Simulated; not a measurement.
Input (B3LYP/def2-TZVPD):

Input:
```yaml
crystal:
  periodic: [false, false, false]
  atoms:
    - {symbol: C, position_ang: [0.00444035, -0.01369454, -0.61558859]}
    - {symbol: Cl, position_ang: [1.50876048, 0.02454684, 0.11902958]}
    - {symbol: Cl, position_ang: [-1.51032767, -0.01971347, 0.09823698]}
basis:
  gaussian:
    orbitals: def2-TZVPD
hamiltonian:
  xc: {name: B3LYP}
total_charge: 1
magnetization: {spin_polarized: true, initial_magnetization: 1}
```

End of the output:

```
integrals: 0.05 GiB planned
766 factors; their error is unknown
mean field: 0.56 GiB planned
mean field evaluation 1: about -26069.5074 eV, gradient 2.2e1 eV
mean field evaluation 2: about -26064.9270 eV, gradient 3.6e1 eV
mean field evaluation 4: about -26071.8944 eV, gradient 1.1e0 eV
mean field evaluation 8: about -26071.9491 eV, gradient 9.0e-2 eV
mean field evaluation 16: about -26071.9492 eV, gradient 1.1e-5 eV
mean field -26071.94915382 eV, -958.1264592010 hartree, gradient 1.1e-5 eV, S^2 0.757016; 0 other end points of the search recorded, 0 dependent functions left out
reference -26071.94937507 eV, -958.1264673320 hartree; 20, 19 occupied and 109, 110 virtual orbitals, 766 factors
Total energy: -26071.94937507 eV, -958.1264673320 hartree
```

This state (charge 1, doublet) is run at the relaxed geometry of the species with charge 0 and multiplicity 3.
